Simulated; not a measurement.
All-electron atom: Pa63+ in [Ar] 3d10 (the NIST ground configuration).

All-electron calculation, Dirac Kohn-Sham, exchange-only PBE, spin-unpolarised, spherical densities, finite nucleus; Fermi nuclear charge, rms radius 5.6995 fm. Program: a radial shooting solver on a logarithmic mesh with Libxc functionals.

Energy parts (hartree):
total: -23788.5350
kinetic: 29492.1036
electron-nucleus: -56583.6636
Hartree: 3617.3327
exchange: -314.3077

Orbitals (lengths in bohr, moments of r in powers of bohr):
\begin{tabular}{lrrrrr}
orbital & occ. & eigenvalue (hartree) & <1/r> & <r> & <r^4> \\ \hline
1s1/2 & 2 & -4287.108 & 120.1 & 0.01388 & 2.078e-07 \\
2s1/2 & 2 & -914.1051 & 30.39 & 0.05735 & 0.00002802 \\
2p1/2 & 2 & -887.9738 & 30.36 & 0.04646 & 0.00001601 \\
2p3/2 & 4 & -753.8881 & 22.57 & 0.05648 & 0.00002958 \\
3s1/2 & 2 & -329.4796 & 11.33 & 0.1466 & 0.0009145 \\
3p1/2 & 2 & -317.8863 & 11.24 & 0.1374 & 0.0007669 \\
3p3/2 & 4 & -285.5314 & 9.182 & 0.1540 & 0.001164 \\
3d3/2 & 4 & -267.5960 & 9.056 & 0.1324 & 0.0007149 \\
3d5/2 & 6 & -260.8463 & 8.636 & 0.1374 & 0.0008054 \\
\end{tabular}

The highest occupied level is 3d5/2 at -7098.0 eV. Summed over all electrons, <r^2> = 0.4460 bohr^2, which gives a Langevin (diamagnetic) susceptibility term of -0.353 x 10^-6 cm^3/mol. For comparison, the ionisation energy in NIST's Atomic Spectra Database is 7181 eV (theoretical). In exact Kohn-Sham theory the highest level is minus the ionisation energy, but local and semilocal functionals leave it too shallow, through self-interaction and a potential that decays too fast; potentials with the right tail come closer. The electron density at the nucleus is 5.666e+06 e/bohr^3. The density falls to 0.001 e/bohr^3 at r = 0.52 bohr.

Time and hardware: the run behind this took 0.07 s of wall time on one thread (processor not recorded).
